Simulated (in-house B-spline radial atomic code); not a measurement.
Response of Mc IV (Mc3+) as one setting changes: the radius of a hard wall (bohr). Method: LDA VWN5. A dash marks a strongly mixed or unbound state. A box has no continuum, so excitations may lie above minus the highest level. Computed with a B-spline radial code for spherical atoms: linear response of the closed shell [Rn] 5f14 6d10 7s2 with the functional's adiabatic kernel; scalar-relativistic (spin-free one-electron X2C), finite nucleus, no spin-orbit coupling, no double excitations, S, P, D and F terms only; shells from n = 5 respond. Only terms of natural parity with L up to 3 were computed.

The configuration is carried over from the isoelectronic series.

Spin-orbit coupling is strong here, so these LS terms don't match observed levels.

```csv
radius of a hard wall (bohr),lowest 1P (eV),"lowest 3P, Tamm-Dancoff (eV)",minus highest occupied level (eV),α (bohr³)
2.5,7s → 7p 40.53,7s → 7p 37.83,16.954,3.29
3,7s → 7p 28.655,7s → 7p 26.190,34.35,5.124
3.5,7s → 7p 23.093,7s → 7p 20.886,40.25,6.764
4,?,?,?,?
4.5,7s → 7p 19.094,7s → 7p 17.189,42.98,8.659
5.5,7s → 7p 18.171,7s → 7p 16.399,43.27,9.167
6.5,7s → 7p 17.991,7s → 7p 16.261,43.29,9.245
8,7s → 7p 17.960,7s → 7p 16.240,43.29,9.253
10,?,?,?,?
15,7s → 7p 17.959,7s → 7p 16.239,43.29,9.254
```

Q: What belongs in the row for 4?

A: lowest 1P (eV): 7s → 7p 20.407; lowest 3P, Tamm-Dancoff (eV): 7s → 7p 18.380; minus highest occupied level (eV): 42.29; α (bohr³): 7.95.

Q: What belongs in the row for 10?

A: lowest 1P (eV): 7s → 7p 17.959; lowest 3P, Tamm-Dancoff (eV): 7s → 7p 16.239; minus highest occupied level (eV): 43.29; α (bohr³): 9.254.

Cost: 10 timed runs behind this took 1.8 to 2.9 s of wall time each (median 2.2 s), on one thread of Intel Xeon Platinum 8488C (Sapphire Rapids). The hosts were shared with other jobs, which can slow a run.
